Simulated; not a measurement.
Consider the cleavage of the Si–Si bond: `[AlH2][NH][SiH2][SiH3]` + `CSBO` → `CSBO[SiH3]` + `[AlH2][NH][SiH3]`.

Calculated with an electronic-structure code (gas phase, PBE0-D4/def2-TZVP geometries, no zero-point term in ΔE). CCSD(T)/CBS adds triple-zeta CCSD(T) − MP2 to the extrapolated MP2 energy (def2 sets, frozen cores). Functionals use def2-TZVPP. Each species was taken in one conformer, which may not be the lowest.

CCSD(T)/CBS gives -0.95 eV.

Task: Another level gave -0.94 eV. Which?
A. PBE/def2-TZVPP
B. PBE0-D4/def2-TZVPP
C. MP2/def2-TZVPP
D. CCSD(T)/def2-TZVPP

Result: D. CCSD(T)/def2-TZVPP -0.94, PBE0-D4 -0.75, PBE -0.66, MP2/def2-TZVPP -1.03 eV.

Largest T1 diagnostic among the species: 0.013.

In def2-TZVPP, CCSD(T) changes the Hartree–Fock value by +0.25 eV (the triples alone add +0.03 eV) and MP2 changes it by +0.17 eV. From PBE to PBE0 (25 % exact exchange), in def2-TZVPP and without D4, ΔE moves by −0.08 eV.

CCSD(T)/CBS has its own doubt, a few kJ/mol and more with outer-core shells, so smaller differences from it don't rank the levels.

Wall times of runs on species here (9 to 12 atoms): PBE0-D4/def2-TZVPP single point (4 runs), 2.4 to 3.5 s each; PBE0-D4/def2-TZVP vibrational analysis (3 runs), 92 s to 2.8 min each. They ran on 2 to 4 threads of Arm Neoverse V1 or Arm Neoverse V2. The hosts were shared with other jobs. The program was a development build.
